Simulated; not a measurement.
Species: C$_{8}$H$_{8}$, SMILES `C=Cc1ccccc1` (C–C–C–C torsion 0°) (charge 0, multiplicity 1).

Task: Give a relaxed geometry from B3LYP-D3(BJ)/def2-SVPD.

Result: Several could match; the one computed here: the end point of this relaxation, one of several conformers (outside a Z-matrix the atoms follow the SMILES, hydrogens last).
Bonds (Å): C1–C2 1.341, C1–H9 1.089, C1–H10 1.091, C2–C3 1.472, C2–H11 1.094, C3–C4 1.409, C3–C8 1.407, C4–C5 1.392, C4–H12 1.090, C5–C6 1.400, C5–H13 1.091, C6–C7 1.396, C6–H14 1.091, C7–C8 1.396, C7–H15 1.091, C8–H16 1.092. Angles (°): C2–C1–H9 120.7, C2–C1–H10 122.6, H9–C1–H10 116.7, C1–C2–C3 127.4, C1–C2–H11 117.9, C3–C2–H11 114.6, C2–C3–C4 122.9, C2–C3–C8 119.1, C4–C3–C8 118.0, C3–C4–C5 120.9, C3–C4–H12 119.8, C5–C4–H12 119.3, C4–C5–C6 120.4, C4–C5–H13 119.6, C6–C5–H13 120.0, C5–C6–C7 119.4, C5–C6–H14 120.2, C7–C6–H14 120.3, C6–C7–C8 120.1, C6–C7–H15 120.2, C8–C7–H15 119.8, C3–C8–C7 121.2, C3–C8–H16 119.1, C7–C8–H16 119.7.
